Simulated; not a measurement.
Md LXXXVIII, configuration [Ne] 3s2 3p2 (the NIST ground configuration).

Calculated with a radial shooting solver on a logarithmic mesh with Libxc functionals: non-relativistic Kohn-Sham, TPSS, spin-polarised, spherical densities, point nucleus; open shells are filled with parallel spins first (spin-orbit coupling, left out, can overturn this in heavy ions); meta-GGA in the generalised Kohn-Sham scheme; relativity is left out, which matters for an element this heavy.

Energy parts (Ry):
part                       energy
total                 -42822.9717
kinetic                42821.7472
electron-nucleus      -88098.3858
Hartree                 2846.1223
exchange-correlation    -392.4554

Orbitals (lengths in bohr, moments of r in powers of bohr; r(max) is where P^2 peaks):
[
 {"orbital": "1s up", "occ.": "1", "eigenvalue (Ry)": "-9598.011", "r(max)": "0.009936"},
 {"orbital": "1s down", "occ.": "1", "eigenvalue (Ry)": "-9597.230", "r(max)": "0.009936"},
 {"orbital": "2s up", "occ.": "1", "eigenvalue (Ry)": "-2184.794", "r(max)": "0.05327"},
 {"orbital": "2s down", "occ.": "1", "eigenvalue (Ry)": "-2184.310", "r(max)": "0.05328"},
 {"orbital": "2p up", "occ.": "3", "eigenvalue (Ry)": "-2145.980", "r(max)": "0.04116"},
 {"orbital": "2p down", "occ.": "3", "eigenvalue (Ry)": "-2145.187", "r(max)": "0.04117"},
 {"orbital": "3s up", "occ.": "1", "eigenvalue (Ry)": "-924.3905", "r(max)": "0.1371"},
 {"orbital": "3s down", "occ.": "1", "eigenvalue (Ry)": "-921.4224", "r(max)": "0.1372"},
 {"orbital": "3p up", "occ.": "2", "eigenvalue (Ry)": "-909.4779", "r(max)": "0.1276"},
 {"orbital": "3p down", "occ.": "0", "eigenvalue (Ry)": "-906.4748", "r(max)": "0.1276"}
]

The highest occupied level is 3p up at -12374.1 eV. Virial ratio -V/T = 2.00003. Summed over all electrons, <r^2> = 0.1168 bohr^2, which gives a Langevin (diamagnetic) susceptibility term of -0.0925 x 10^-6 cm^3/mol.

Cost: the calculation behind this needed 0.08 s of wall time on one thread (processor not recorded).
